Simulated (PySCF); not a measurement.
Geometry:
| atom | x (Å) | y (Å) | z (Å) |
| --- | --- | --- | --- |
| Mo1 | 0.529 | -0.027 | -1.107 |
| S2 | 0.367 | -0.019 | 1.452 |
| C3 | -0.761 | -1.343 | 1.937 |
| C4 | -0.628 | 1.408 | 1.939 |
| H5 | -1.711 | -1.268 | 1.389 |
| H6 | -0.937 | -1.300 | 3.021 |
| H7 | -0.271 | -2.293 | 1.686 |
| H8 | -1.580 | 1.425 | 1.391 |
| H9 | -0.805 | 1.380 | 3.023 |
| H10 | -0.047 | 2.305 | 1.689 |
| C11 | 0.671 | -0.041 | -3.084 |
| O12 | 0.744 | -0.049 | -4.232 |
| C13 | 2.573 | -0.053 | -0.963 |
| O14 | 3.715 | -0.062 | -0.911 |
| C15 | -1.500 | 0.015 | -1.241 |
| O16 | -2.644 | 0.048 | -1.315 |
| C17 | 0.562 | 2.012 | -1.142 |
| O18 | 0.580 | 3.157 | -1.178 |
| C19 | 0.509 | -2.068 | -1.117 |
| O20 | 0.497 | -3.213 | -1.139 |

PySCF 2.14 calculation with shielding tensors at PBE0/pcSseg-1 (def2-TZVP on Mo) (GIAO) and structure optimised with PBE0-D3(BJ)/def2-SVP; scalar relativity only through the core potential, fast rotation and ring inversion assumed for equivalent nuclei, one conformer, no solvent model.

Scale: ¹³C and ¹H vs TMS; ³³S vs CS2; ¹⁷O vs H2O (reference shieldings calculated alike).

| atoms | nucleus | count | δ (ppm) |
| --- | --- | --- | --- |
| C3/C4 | ¹³C | 2 | 31.8 |
| C13/C15/C17/C19 | ¹³C | 4 | ? |
| S2 | ³³S | 1 | -81 |
| C11 | ¹³C | 1 | 224.2 |
| O14/O16/O18/O20 | ¹⁷O | 4 | 420.0 |
| H5/H6/H7/H8/H9/H10 | ¹H | 6 | ? |
| O12 | ¹⁷O | 1 | 427.8 |

Task: Fill in the missing shifts.

Result: 
- C13/C15/C17/C19: 218.1 ppm, carbon bonded to Mo, O
- H5/H6/H7/H8/H9/H10: 2.17 ppm, hydrogen on a carbon bonded to S

Mo is described by an effective core potential, so it has no shielding of its own here; spin–orbit effects on the atoms bonded to it, which can be large, are absent, and the values of these neighbours are rough. Shifts are as computed, not scaled to solution data. Of 1309 compounds with measured shifts, 239 miss one by over three times the rms of a fit or turn the order of signals round; such compounds aren't used in these exercises. Unscaled 17O shifts of doubly bonded oxygen tend to come out too high, by tens of ppm or more. Experimental scales use liquid or dissolved standards, which lie at an offset from isolated H2O (liquid H2O: subtract about 36 ppm).

Run time: the PBE0/pcSseg-1 Mo:def2-TZVP NMR shielding run behind this (20 atoms in its input) took 2.9 min of wall time on 2 threads of Intel Xeon Platinum 8259CL, with a peak memory of 2.7 GiB. The host was shared with other jobs.
